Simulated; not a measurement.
`CC[SiH](O)F` + CH₄ → `CC[SiH](C)F` + H₂O at 298.15 K and 1 bar (formal exchange of groups at the Si–O bond).

Calculated with an electronic-structure code (gas phase, PBE0-D4/def2-TZVP geometries, no zero-point term in ΔE). CBS: MP2 limit from def2 TZ/QZ plus the TZ coupled-cluster correction, frozen cores. This one scheme is used for every species. One conformer a species, not always the lowest.

```
      species  CCSD(T)/CBS energy (Eh)  H − E (kJ/mol)  S (J/(mol·K))
`CC[SiH](O)F`               -544.49944           262.2          347.9
          CH₄                -40.46206           127.4          186.2
`CC[SiH](C)F`               -508.54021           322.0          357.1
          H₂O                -76.37941            66.4          188.7
```

H − E and S are ideal-gas, rigid-rotor, harmonic terms from PBE0-D4/def2-TZVP, for one conformer and one mirror image of each species. 1 Eh = 2625.50 kJ/mol, R = 8.31446 J/(mol·K).

Problem. By hand: ΔE, ΔH, ΔS and ΔG.

Solution. ΔE = (-508.54021) + (-76.37941) − (-544.49944) − (-40.46206) = 0.04188 Eh = 110.0 kJ/mol. Δ(H − E) = 322.0 + 66.4 − 262.2 − 127.4 = -1.2, so ΔH = 108.8 kJ/mol. ΔS = 357.1 + 188.7 − 347.9 − 186.2 = 11.7 J/(mol·K). ΔG = 108.8 − 298.15 × (11.7)/1000 = 105.3 kJ/mol.

Problem. By hand: the equilibrium constant, and the temperature at which ΔG would vanish if ΔH and ΔS stayed fixed.

Solution. log₁₀ K = −ΔG/(RT ln 10) = -18.4. ΔG = 0 at ΔH/ΔS = 9299 K, far beyond where these terms or the molecules hold.

The number of gas molecules stays the same, so ΔS is small and ΔH decides. A doubt of 5 kJ/mol in ΔE shifts log₁₀ K by 0.9 here. Other conformers and mirror images would add mixing entropy, several J/(mol·K) or more a flexible species. These are equilibria of isolated gas molecules and say nothing of rates. Largest T1 diagnostic: 0.011 (customary marks: 0.02 for closed shells, 0.045 for open ones).

Wall-clock times of runs on species here (3 to 14 atoms): PBE0-D4/def2-TZVP relaxation (4 runs), 0.8 to 27 s each; PBE0-D4/def2-TZVP vibrational analysis (4 runs), 0.8 s to 2.9 min each. They ran on 2 to 4 threads of AMD EPYC 9R45 or Arm Neoverse V1 (where recorded). Some hosts were shared, so the times are rough. The program was a development build.
